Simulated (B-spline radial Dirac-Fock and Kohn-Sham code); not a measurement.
## EELS cross sections of the Gd M4 (3d3/2) edge

System: atomic gadolinium, configuration 1s2 2s2 2p6 3s2 3p6 3d10 4s2 4p6 4d10 4f7 5s2 5p6 5d1 6s2. Method: the first Born approximation with generalised oscillator strengths from a Dirac-Hartree-Slater potential (longitudinal and transverse terms; continuum final states only, so no white lines or fine structure). Computed with a radial B-spline solver. The edge is taken at 1221.9 eV (tabulated value).

Input of the calculation (task.json; shells as n, l, electrons):

```json
{"items": [{
  "Z": 64,
  "q": 0,
  "cfg": [[1, 0, 2], [2, 0, 2], [2, 1, 6], [3, 0, 2], [3, 1, 6], [3, 2, 10], [4, 0, 2], [4, 1, 6], [4, 2, 10], [4, 3, 7], [5, 0, 2], [5, 1, 6], [5, 2, 1], [6, 0, 2]],
  "A": 158,
  "rrms": 5.1569,
  "do": "eels",
  "beams": [[60, 10], [60, 20], [80, 5], [80, 20], [80, 50], [100, 5], [100, 20], [100, 100], [120, 5], [200, 5], [200, 20], [200, 100], [300, 5], [300, 10]],
  "edges": {"M4": 1221.9}
}]}
```

Command: `python xray2_run.py task.json out`

Generalised oscillator strength df/dE of the whole subshell in 10⁻³ per eV, against momentum transfer:

```tsv
q (1/a₀)	6 eV above	20 eV above	30 eV above	80 eV above
0.0400	1.30	4.60	5.33	5.39
0.0527	1.30	4.60	5.33	5.39
0.0695	1.30	4.60	5.33	5.39
0.0916	1.30	4.60	5.33	5.39
0.121	1.30	4.60	5.33	5.39
0.159	1.29	4.60	5.32	5.39
0.210	1.29	4.59	5.32	5.38
0.277	1.29	4.59	5.32	5.38
0.365	1.29	4.58	5.31	5.37
0.481	1.29	4.57	5.29	5.36
0.634	1.29	4.55	5.27	5.34
0.836	1.28	4.51	5.22	5.30
1.10	1.27	4.44	5.15	5.23
1.45	1.25	4.33	5.02	5.11
1.91	1.23	4.15	4.81	4.92
2.52	1.18	3.86	4.46	4.60
3.33	1.11	3.40	3.93	4.10
4.39	0.992	2.77	3.18	3.37
5.78	0.825	1.98	2.26	2.43
7.62	0.596	1.19	1.33	1.45
10.0	0.338	0.562	0.615	0.676
13.2	0.142	0.215	0.232	0.254
17.5	0.0520	0.0764	0.0827	0.0902
23.0	0.0188	0.0255	0.0272	0.0297
30.3	0.00521	0.00631	0.00655	0.00708
40.0	0.000955	0.00106	0.00107	0.00114
```

As q goes to zero the values tend to the optical oscillator strength. At 80 eV above the edge the largest value on this grid is at q = 0.0400 per a₀; a free electron at rest would take up the loss of 1302 eV at q = 9.78 per a₀, where the Bethe ridge forms once the loss is well above the edge energy.
